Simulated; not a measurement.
Values are calculated unless marked as measured or tabulated.
Polarisability of the actinium ion Ac3+, [Rn], at imaginary frequency. Level of theory: scalar-relativistic Kohn-Sham, exchange-only LDA, spin-polarised, spherical densities, finite nucleus; Fermi nuclear charge, rms radius 5.6697 fm (a radial shooting solver on a logarithmic mesh with Libxc functionals). Response by self-consistent Sternheimer equations with the Hartree and adiabatic exchange-only LDA kernel, the relativistic mass of each level held fixed and spin-orbit coupling left out.

| w (hartree) | alpha1(iw) (bohr^3) | alpha2(iw) (bohr^5) |
|---|---|---|
| 0.00266 | 10.21 | 43.56 |
| 0.0143 | 10.20 | 43.55 |
| 0.0360 | 10.19 | 43.50 |
| 0.0697 | 10.15 | 43.35 |
| 0.118 | 10.05 | 42.96 |
| 0.186 | 9.822 | 42.11 |
| 0.280 | 9.378 | 40.43 |
| 0.413 | 8.581 | 37.39 |
| 0.605 | 7.317 | 32.47 |
| 0.892 | 5.626 | 25.60 |
| 1.35 | 3.807 | 17.65 |
| 2.12 | 2.252 | 10.21 |
| 3.59 | 1.140 | 4.704 |
| 6.94 | 0.4385 | 1.578 |
| 17.5 | 0.1030 | 0.2936 |

Static values: alpha1 = 10.21 bohr^3 (1.513 angstrom^3; uncoupled 17.46), alpha2 = 43.56 bohr^5, alpha3 = 341.3 bohr^7. C6 = 81.52, C8 = 1787, triple-dipole C9 = 593.6 atomic units. One-pole (London) frequency 4 C6 / (3 alpha1^2) = 1.043 hartree, against 1.469 for minus the highest occupied eigenvalue.

Timing: the run behind this took 1.6 s of wall time on one thread (processor not recorded).
